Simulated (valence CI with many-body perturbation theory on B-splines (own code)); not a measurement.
## Level structure of Bh¹⁰⁰⁺

Calculated by configuration interaction combined with many-body perturbation theory (CI+MBPT): five valence electrons over a frozen Dirac-Fock core [He], a basis of 11 s, 11 p, 10 d, 8 f, 5 g, 2 h functions for each j, with the one-electron correlation potential Σ1 (screened to all orders), the two-electron term Σ2, the three-electron term Σ3, Breit, model QED; selected single and double excitations, second order for the rest, scaled by the run's own slope (own B-spline code, finite nucleus).

The last digits are not significant, and no measured levels were compared; by estimate large intervals hold to a few tenths of a per cent, small ones and those within an open d or f shell to about a per cent. Among the levels kept, up to 5600 cm⁻¹ of a level comes from second order outside the variational space, and about a tenth of that is noise between levels of different J, which matters for small intervals.

Levels 46 to 90 of 109, with energies above the lowest level, (2s^2 2p1/2^2 2p3/2) J=3/2. "Leading %" is the weight of the configuration and term that name the level; weights of strongly mixed levels are sums over their largest components and can fall short, so below about 35 % the name and the second component can differ from the true leading terms, or belong to a minority configuration. In the jj column 3d3/2^4 stands for four electrons in 3d with j = 3/2.

| No. | Configuration | Term | J | E (Ry) | Leading % | Second component | Leading jj |
| --- | --- | --- | --- | --- | --- | --- | --- |
| 46 | 2s2 2p2 3p | 2D° | 3/2 | 2137.1 | 52 | 21 % 2s2 2p2 3p 2P° | 2s^2 2p1/2 2p3/2 3p3/2 (100 %) |
| 47 | 2s2 2p2 3p | 2F° | 7/2 | 2137.2 | 66 | 34 % 2s2 2p2 3p 4D° | 2s^2 2p1/2 2p3/2 3p3/2 (100 %) |
| 48 | 2s2 2p2 3p | 4S° | 3/2 | 2140.6 | 36 | 29 % 2s2 2p2 3p 2D° | 2s^2 2p1/2 2p3/2 3p3/2 (100 %) |
| 49 | 2s2 2p2 3p | 2D° | 5/2 | 2141.0 | 68 | 14 % 2s2 2p2 3p 2F° | 2s^2 2p1/2 2p3/2 3p3/2 (100 %) |
| 50 | 2s2 2p2 3p | 2P° | 1/2 | 2144.3 | 88 | 8 % 2s2 2p2 3p 4D° | 2s^2 2p1/2 2p3/2 3p3/2 (100 %) |
| 51 | 2s2 2p2 3d | 4F | 5/2 | 2148.5 | 48 | 42 % 2s2 2p2 3d 2F | 2s^2 2p1/2 2p3/2 3d3/2 (100 %) |
| 52 | 2s2 2p2 3d | 4F | 3/2 | 2148.8 | 43 | 26 % 2s2 2p2 3d 2P | 2s^2 2p1/2 2p3/2 3d3/2 (100 %) |
| 53 | 2s2 2p2 3d | 2G | 7/2 | 2149.5 | 58 | 25 % 2s2 2p2 3d 2F | 2s^2 2p1/2 2p3/2 3d3/2 (100 %) |
| 54 | 2s2 2p2 3d | 4D | 1/2 | 2149.9 | 74 | 16 % 2s2 2p2 3d 2P | 2s^2 2p1/2 2p3/2 3d3/2 (100 %) |
| 55 | 2s2 2p2 3d | 2D | 5/2 | 2151.0 | 39 | 27 % 2s2 2p2 3d 2F | 2s^2 2p1/2 2p3/2 3d3/2 (100 %) |
| 56 | 2s2 2p2 3d | 2D | 3/2 | 2151.4 | 48 | 19 % 2s2 2p2 3d 2P | 2s^2 2p1/2 2p3/2 3d3/2 (100 %) |
| 57 | 2s2 2p2 3d | 2P | 1/2 | 2152.8 | 40 | 27 % 2s2 2p2 3d 4P | 2s^2 2p1/2 2p3/2 3d3/2 (100 %) |
| 58 | 2s 2p3 3p | 4D | 7/2 | 2177.5 | 51 | 23 % 2s 2p3 3p 6P | 2s 2p1/2^2 2p3/2 3p3/2 (98 %) |
| 59 | 2s 2p3 3p | 2P | 3/2 | 2179.1 | 33 | 27 % 2s 2p3 3p 4P | 2s 2p1/2^2 2p3/2 3p3/2 (99 %) |
| 60 | 2s 2p3 3p | 4P | 5/2 | 2181.3 | 39 | 20 % 2s 2p3 3p 2D | 2s 2p1/2^2 2p3/2 3p3/2 (99 %) |
| 61 | 2s 2p3 3p | 2P | 1/2 | 2182.1 | 42 | 21 % 2s 2p3 3p 4P | 2s 2p1/2^2 2p3/2 3p3/2 (100 %) |
| 62 | 2s2 2p2 3d | 4D | 7/2 | 2187.1 | 47 | 37 % 2s2 2p2 3d 4F | 2s^2 2p1/2 2p3/2 3d5/2 (99 %) |
| 63 | 2s2 2p2 3d | 2G | 9/2 | 2187.8 | 66 | 34 % 2s2 2p2 3d 4F | 2s^2 2p1/2 2p3/2 3d5/2 (100 %) |
| 64 | 2s2 2p2 3d | 2P | 3/2 | 2188.6 | 46 | 21 % 2s2 2p2 3d 4P | 2s^2 2p1/2 2p3/2 3d5/2 (95 %) |
| 65 | 2s2 2p2 3d | 2F | 5/2 | 2188.8 | 41 | 24 % 2s2 2p2 3d 2D | 2s^2 2p1/2 2p3/2 3d5/2 (99 %) |
| 66 | 2s 2p3 3p | 2D | 5/2 | 2189.3 | 19 | 19 % 2s2 2p2 3d 4P | 2s 2p1/2^2 2p3/2 3p3/2 (58 %) |
| 67 | 2s 2p3 3d | 4D° | 5/2 | 2189.5 | 29 | 15 % 2s 2p3 3d 6D° | 2s 2p1/2^2 2p3/2 3d3/2 (100 %) |
| 68 | 2s 2p3 3d | 2F° | 7/2 | 2190.2 | 29 | 21 % 2s 2p3 3d 4F° | 2s 2p1/2^2 2p3/2 3d3/2 (100 %) |
| 69 | 2s 2p3 3d | 4D° | 3/2 | 2190.4 | 30 | 20 % 2s 2p3 3d 6D° | 2s 2p1/2^2 2p3/2 3d3/2 (100 %) |
| 70 | 2s2 2p2 3d | 2F | 7/2 | 2190.6 | 72 | 15 % 2s2 2p2 3d 4F | 2s^2 2p1/2 2p3/2 3d5/2 (100 %) |
| 71 | 2s2 2p2 3d | 4P | 5/2 | 2191.0 | 24 | 20 % 2s2 2p2 3d 2D | 2s^2 2p1/2 2p3/2 3d5/2 (58 %) |
| 72 | 2s 2p3 3d | 4P° | 1/2 | 2191.5 | 46 | 22 % 2s 2p3 3d 6D° | 2s 2p1/2^2 2p3/2 3d3/2 (100 %) |
| 73 | 2s2 2p2 3d | 2P | 1/2 | 2191.5 | 31 | 22 % 2s2 2p2 3d 2S | 2s^2 2p1/2 2p3/2 3d5/2 (57 %) |
| 74 | 2s2 2p2 3d | 2D | 3/2 | 2191.9 | 36 | 12 % 2s2 2p2 3d 2P | 2s^2 2p1/2 2p3/2 3d5/2 (69 %) |
| 75 | 2s 2p3 3p | 2P | 3/2 | 2192.8 | 17 | 14 % 2s2 2p2 3d 2P | 2s 2p1/2^2 2p3/2 3p3/2 (64 %) |
| 76 | 2s2 2p2 3d | 2P | 1/2 | 2193.9 | 24 | 17 % 2s2 2p2 3d 2S | 2s 2p1/2^2 2p3/2 3p3/2 (57 %) |
| 77 | 2s 2p3 3d | 2D° | 3/2 | 2201.1 | 41 | 17 % 2s 2p3 3d 4D° | 2s 2p1/2^2 2p3/2 3d3/2 (100 %) |
| 78 | 2s 2p3 3d | 2F° | 5/2 | 2201.3 | 38 | 20 % 2s 2p3 3d 4G° | 2s 2p1/2^2 2p3/2 3d3/2 (100 %) |
| 79 | 2s 2p3 3d | 4D° | 1/2 | 2202.6 | 43 | 32 % 2s 2p3 3d 2P° | 2s 2p1/2^2 2p3/2 3d3/2 (100 %) |
| 80 | 2s 2p3 3d | 4F° | 9/2 | 2227.2 | 52 | 23 % 2s 2p3 3d 6D° | 2s 2p1/2^2 2p3/2 3d5/2 (100 %) |
| 81 | 2s 2p3 3d | 2D° | 5/2 | 2230.1 | 29 | 16 % 2s 2p3 3d 4P° | 2s 2p1/2^2 2p3/2 3d5/2 (100 %) |
| 82 | 2s 2p3 3d | 4D° | 7/2 | 2230.4 | 41 | 17 % 2s 2p3 3d 2F° | 2s 2p1/2^2 2p3/2 3d5/2 (100 %) |
| 83 | 2s 2p3 3d | 2D° | 3/2 | 2231.6 | 32 | 19 % 2s 2p3 3d 4D° | 2s 2p1/2^2 2p3/2 3d5/2 (100 %) |
| 84 | 2s 2p3 3d | 2P° | 1/2 | 2233.8 | 50 | 22 % 2s 2p3 3d 4D° | 2s 2p1/2^2 2p3/2 3d5/2 (100 %) |
| 85 | 2s2 2p2 5s | 4P | 1/2 | 2235.3 | 45 | 33 % 2s2 2p2 5s 2S | 2s^2 2p1/2^2 5s (100 %) |
| 86 | 2s2 2p2 5p | 2P° | 1/2 | 2237.9 | 48 | 37 % 2s2 2p2 5p 4D° | 2s^2 2p1/2^2 5p1/2 (100 %) |
| 87 | 2s 2p3 3d | 2F° | 7/2 | 2240.0 | 37 | 22 % 2s 2p3 3d 4D° | 2s 2p1/2^2 2p3/2 3d5/2 (100 %) |
| 88 | 2s 2p3 3d | 2D° | 5/2 | 2241.7 | 42 | 11 % 2s 2p3 3d 4D° | 2s 2p1/2^2 2p3/2 3d5/2 (100 %) |
| 89 | 2s 2p3 3d | 2P° | 3/2 | 2242.2 | 34 | 17 % 2s 2p3 3d 2D° | 2s 2p1/2^2 2p3/2 3d5/2 (100 %) |
| 90 | 2s2 2p2 5p | 2P° | 3/2 | 2276.7 | 37 | 19 % 2s2 2p2 5p 4D° | 2s^2 2p1/2^2 5p3/2 (100 %) |

The calculation behind this took 92 s of wall time on one thread of Intel Xeon Platinum 8559C (Emerald Rapids). The host was shared, so the time is rough.
